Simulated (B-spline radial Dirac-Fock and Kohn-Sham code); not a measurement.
# Characteristic X-ray lines: Fm

System: the Fm atom in the configuration 1s2 2s2 2p6 3s2 3p6 3d10 4s2 4p6 4d10 4f14 5s2 5p6 5d10 5f12 6s2 6p6 7s2.

These are calculated numbers from a radial atomic solver; the model is multi-electron Dirac-Fock with separately optimised hole states, Breit and Lamb-shift corrections added in first order. A line energy is the difference of two single-hole energies; the list is a selection of electric-dipole transitions between resolved j subshells. Electron correlation is not included.

```csv
line,energy (keV),wavelength (Å),tabulated (keV),difference (eV)
Kβ2' (K-N3),140.535,0.088223,140.547,-11.9
Kβ2'' (K-N2),140.160,0.088459,140.177,-16.8
Kβ1 (K-M3),136.504,0.090828,136.521,-16.8
Kβ3 (K-M2),135.134,0.091749,135.150,-15.8
Kα1 (K-L3),121.053,0.10242,121.058,-5.1
Kα2 (K-L2),115.278,0.10755,115.285,-6.8
Lγ4 (L1-O3),27.306,0.45405,27.312,-5.7
Lγ6 (L2-O4),26.487,0.46810,26.492,-5.1
Lγ3 (L1-N3),26.200,0.47322,26.195,+5.3
Lγ2 (L1-N2),25.825,0.48009,25.825,+0.3
Lγ1 (L2-N4),25.570,0.48489,25.574,-4.3
Lγ5 (L2-N1),24.683,0.50232,24.689,-6.5
Lβ3 (L1-M3),22.169,0.55926,22.169,+0.4
Lβ1 (L2-M4),21.887,0.56648,21.889,-2.4
Lβ4 (L1-M2),20.799,0.59609,20.798,+1.4
Lβ5 (L3-O5),20.726,0.59819,–,–
Lβ7 (L3-O1),20.409,0.60749,20.416,-6.7
Lβ2 (L3-N5),19.862,0.62424,19.868,-6.4
Lβ15 (L3-N4),19.795,0.62634,19.801,-6.0
Lη (L2-M1),19.426,0.63823,19.433,-6.7
Lβ6 (L3-N1),18.908,0.65573,18.916,-8.2
Lα1 (L3-M5),16.372,0.75728,16.377,-4.8
Lα2 (L3-M4),16.112,0.76952,16.116,-4.1
Lℓ (L3-M1),13.652,0.90820,13.660,-8.4
Mγ (M3-N5),4.4103,2.8113,4.4050,+5.3
Mζ1 (M5-N3),3.1100,3.9866,3.1120,-2.0
Mζ2 (M4-N2),2.9954,4.1392,3.0030,-7.6
```

The tabulated energies are for the element in its standard state (xraylib 4.2 line table). The largest relative deviation is 0.25 %.
